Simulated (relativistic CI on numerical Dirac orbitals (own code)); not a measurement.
Sensitivity of the levels of Ds³¹⁺ to α and to the nuclear radius

Method of calculation: Dirac-Coulomb-Breit CI, KLI orbitals optimised for each configuration, derivatives by finite differences, unscaled Slater integrals, QED left out (own radial code, finite nucleus).

CI space (outside the closed core [Xe] 4f14): 5d10.5f, 5d10.6s, 5d10.6p, 5d9.5f2, 5d9.6s2, 5d9.5f.6s, 5d10.6d, 5d9.6s.6p. Levels of other configurations are missing.

With x = (α/α₀)² − 1 an excitation energy changes as ω = ω₀ + qx; K = 2q/ω₀ is the relative enhancement. Terms are leading LS components, so labels can repeat. The field-shift factor is F = δν/δ⟨r²⟩ for the transition from the lowest level.

Lowest level 5d10.5f 2F°_5/2.

```
          Level  ω₀ (cm⁻¹)    q (cm⁻¹)  F (GHz/fm²)
5d10.5f 2F°_7/2      63128       53390         33.4
 5d10.6s 2S_1/2     154762  -1.468e+06         9570
5d10.6p 2P°_1/2     547874  -1.356e+06         2160
5d10.6p 2P°_3/2    1186731     -269000          313
 5d9.5f2 4F_5/2    1508647       -7624          239
 5d9.5f2 4F_3/2    1508775       -3141          241
 5d9.5f2 4G_7/2    1524918       -6019          241
5d9.5f2 2K_13/2    1540225      -10550          240
 5d9.5f2 4G_5/2    1545216       -5801          246
 5d9.5f2 4H_9/2    1545495       -8386          242
5d9.5f2 4I_11/2    1555559       -9539          242
 5d9.5f2 4D_3/2    1560268       -1990          246
 5d9.5f2 4G_7/2    1565486       -4798          246
```

At this charge transitions that keep the count of f electrons are usually good to a few per cent. Terms inside the open d or f shell come out 10 to 20 % too wide with unscaled integrals. Levels that differ in their count of f electrons can be misplaced by several ten thousand cm⁻¹, since the correlation energy of f electrons is missing or only estimated; rates across such gaps can be off by orders of magnitude.

Which transition from the lowest level has the largest |K|?

5d10.6s 2S_1/2 at 154762 cm⁻¹, K = -19.
